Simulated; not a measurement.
Results of a calculation; reference values are marked as such.
Bi4+, 79 electrons, occupied as [Xe] 4f14 5d10 6s1. Code: a radial shooting solver on a logarithmic mesh with Libxc functionals. Model: scalar-relativistic Kohn-Sham, r2SCAN, spin-polarised, spherical densities, finite nucleus; open shells are filled with parallel spins first (spin-orbit coupling, left out, can overturn this in heavy ions); meta-GGA in the generalised Kohn-Sham scheme; Fermi nuclear charge, rms radius 5.5211 fm.

Unscreened Slater integrals over Kohn-Sham orbitals (eV). They are taken over the spin-up orbitals.

| integral | value |
|---|---|
| F0(6s,6s) | 12.603 |
| F0(6s,5d) | 14.705 |
| G2(6s,5d) | 3.1234 |
| F0(6s,5p) | 15.333 |
| G1(6s,5p) | 1.3249 |
| F0(6s,4f) | 16.506 |
| G3(6s,4f) | 0.54732 |
| F0(5d,5d) | 20.314 |
| F2(5d,5d) | 10.696 |
| F4(5d,5d) | 7.1748 |
| F0(5d,5p) | 22.508 |
| F2(5d,5p) | 11.485 |
| G1(5d,5p) | 14.075 |
| G3(5d,5p) | 8.7828 |
| F0(5d,4f) | 26.049 |
| F2(5d,4f) | 6.4285 |
| F4(5d,4f) | 3.0325 |
| G1(5d,4f) | 1.9307 |
| G3(5d,4f) | 1.9227 |
| G5(5d,4f) | 1.5706 |
| F0(5p,5p) | 25.778 |
| F2(5p,5p) | 13.924 |
| F0(5p,4f) | 31.814 |
| F2(5p,4f) | 9.8091 |
| G2(5p,4f) | 3.3907 |
| G4(5p,4f) | 2.9683 |
| F0(4f,4f) | 56.247 |
| F2(4f,4f) | 28.391 |
| F4(4f,4f) | 18.186 |
| F6(4f,4f) | 13.197 |

Time and hardware: the calculation behind this took 0.27 s of wall time on one thread (processor not recorded).
